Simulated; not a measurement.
`C[CH]([AlH2])BF`, relaxed with RKS PBE-D4/def2-SVP from a rough embedded geometry. The force threshold is 0.03 eV/Å; the program also tests the step.

Total charge 0; spin multiplicity 1.

Start:

```xyz
12

C     0.981   -0.929    0.263
C    -0.263   -0.172    0.385
Al   -1.172   -0.056   -1.379
B     0.003    1.370    0.966
F     0.899    2.195    0.277
H     1.760   -0.470   -0.433
H     0.816   -1.963   -0.101
H     1.530   -1.014    1.276
H    -0.936   -0.680    1.037
H    -2.570    0.763   -1.526
H    -0.534   -0.714   -2.700
H    -0.512    1.672    1.935
```

Task: By how much does the energy fall, and how many steps does the optimiser take? (Best estimate.)

Result: The calculation gave: 68.21 kJ/mol, in 12 steps, 3 of them rejected.

Task: Which bonds change most? (Best estimate.)

Result: Computed: C2–B4 from 1.669 to 1.535 Å; B4–H12 from 1.139 to 1.225 Å; C1–C2 from 1.461 to 1.536 Å; C2–H9 from 1.066 to 1.120 Å.

Task: Give the relaxed structure. (An estimate is asked.)

Result: the program gave:
```xyz
12

C     1.106   -1.003    0.246
C    -0.148   -0.133    0.411
Al   -1.240    0.026   -1.257
B    -0.005    1.336    0.835
F     1.172    1.980    0.685
H     1.889   -0.464   -0.325
H     0.918   -1.960   -0.284
H     1.550   -1.259    1.231
H    -0.958   -0.596    1.030
H    -2.734    0.595   -1.196
H    -0.610   -0.537   -2.619
H    -0.940    2.014    1.241
```
